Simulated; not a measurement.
Consider the ligand exchange at a Ga–C bond: `[F][GeH2][CH2][GaH2]` + dimethylamine → `C[N](C)[GaH2]` + `[CH3][GeH2][F]`.

Program: an electronic-structure code. Geometries: PBE0-D4/def2-TZVP. ΔE: electronic, gas phase. CCSD(T)/CBS is the MP2 limit (def2-TZVPP, def2-QZVPP) plus CCSD(T) − MP2 in def2-TZVPP, frozen cores. Functionals use def2-TZVPP. B3LYP here is the variant with VWN-RPA as its local correlation; programs differ in this. HSE06 is defined as in plane-wave codes. For Ga, Ge outer-core shells are correlated without core-valence functions, which leaves a few kJ/mol of doubt a bond. Scalar relativity is left out up to krypton. One conformer a species, not always the lowest. Close contacts that the SMILES don't draw, and that count in the energies: Ga···F 2.25 Å in `[F][GeH2][CH2][GaH2]`.

`[F][GeH2][CH2][GaH2]`:

Z-matrix (Å, degrees):
```
Ge
C 1 1.909
Ga 1 2.909 2 43.9
F 1 1.822 2 94.5 3 -0.3
H 1 1.534 2 119.3 3 107.2
H 1 1.534 2 119.3 3 -107.8
H 2 1.090 1 112.3 3 -117.6
H 2 1.090 1 112.2 3 117.6
H 3 1.567 1 114.5 2 104.3
H 3 1.567 1 114.9 2 -104.0
```

`CNC`:

Z-matrix (Å, degrees):
```
C
N 1 1.445
H 1 1.094 2 109.4
H 1 1.092 2 110.0 3 117.9
H 1 1.104 2 114.0 3 -120.2
C 2 1.445 1 112.8 3 65.3
H 2 1.011 1 109.8 3 -171.9
H 6 1.104 2 114.0 1 54.9
H 6 1.094 2 109.4 1 -65.3
H 6 1.092 2 110.0 1 176.8
```

`C[N](C)[GaH2]`:

```xyz
12

C     0.225    1.106    0.830
N    -0.005    0.008   -0.072
C    -0.117   -1.258    0.605
Ga   -0.142    0.199   -1.877
H     0.304    2.047    0.282
H    -0.592    1.207    1.560
H     1.154    0.970    1.403
H    -0.948   -1.260    1.325
H     0.798   -1.497    1.168
H    -0.291   -2.065   -0.109
H     0.007    1.654   -2.426
H    -0.393   -1.110   -2.689
```

`[CH3][GeH2][F]`:

Cartesian coordinates in Å:
```
C 0.456 0.892 0.293
Ge -0.319 -0.815 -0.191
F -1.652 -0.464 -1.266
H 1.299 0.746 0.971
H -0.291 1.513 0.790
H 0.809 1.408 -0.600
H -0.937 -1.567 0.999
H 0.633 -1.713 -0.997
```

| level | ΔE (kcal/mol) | difference from CCSD(T)/CBS |
| --- | --- | --- |
| PBE-D4 | -8.8 | -0.3 |
| PBE0-D4 | -7.7 | 0.8 |
| B3LYP-D4 | -9.9 | -1.4 |
| HSE06-D4 | -7.8 | 0.7 |
| PBE | -8.7 | -0.2 |
| BLYP | -11.0 | -2.5 |
| r2SCAN | -8.2 | 0.3 |
| r2SCANh | -7.8 | 0.7 |
| BHLYP | -8.7 | -0.2 |
| LC-ωPBE | -7.6 | 0.9 |
| RPA@PBE/def2-TZVPP | -8.2 | 0.3 |
| SCS-MP2/def2-TZVPP | -9.1 | -0.6 |
| CCSD/def2-TZVPP | -8.3 | 0.2 |
| MP2/def2-QZVPP | -9.1 | -0.6 |
| MP2/CBS(def2) | -9.0 | -0.5 |
| CCSD/CBS(def2) | -8.5 | 0.0 |
| CCSD(T)/CBS | -8.5 | 0 |

Largest T1 diagnostic among the species: 0.015.

At CCSD(T), def2-SVP lies −0.9 kcal/mol from the extrapolated value and def2-TZVPP +0.2 kcal/mol. From PBE to PBE0 (25 % exact exchange), in def2-TZVPP and without D4, ΔE moves by +1.1 kcal/mol. Leaving LDA and LC-ωPBE aside and taking each functional with its dispersion term where it has one, the values, not all of them listed here, spread over 4.4 kcal/mol, from BLYP-D4 to ωB97M-V.

CCSD(T)/CBS has its own doubt, a few kJ/mol and more with outer-core shells, so smaller differences from it don't rank the levels.

Wall times of runs on species here (8 to 12 atoms): BLYP-D4/def2-TZVPP single point (4 runs), 1.4 to 2.7 s each; PBE-D4/def2-TZVPP single point (4 runs), 1.8 to 3.1 s each; B3LYP-D4/def2-TZVPP single point (4 runs), 2.3 to 6 s each; B97M-V/def2-TZVPP single point (4 runs), 5.5 to 11 s each; PBE0-D4/def2-TZVP relaxation (4 runs), 12 to 33 s each; CCSD(T)/def2-TZVPP single point (4 runs), 26 s to 4.4 min each. They ran on 2 to 4 threads of Arm Neoverse V1 (where recorded). Some hosts were shared with other jobs. The program was a development build.
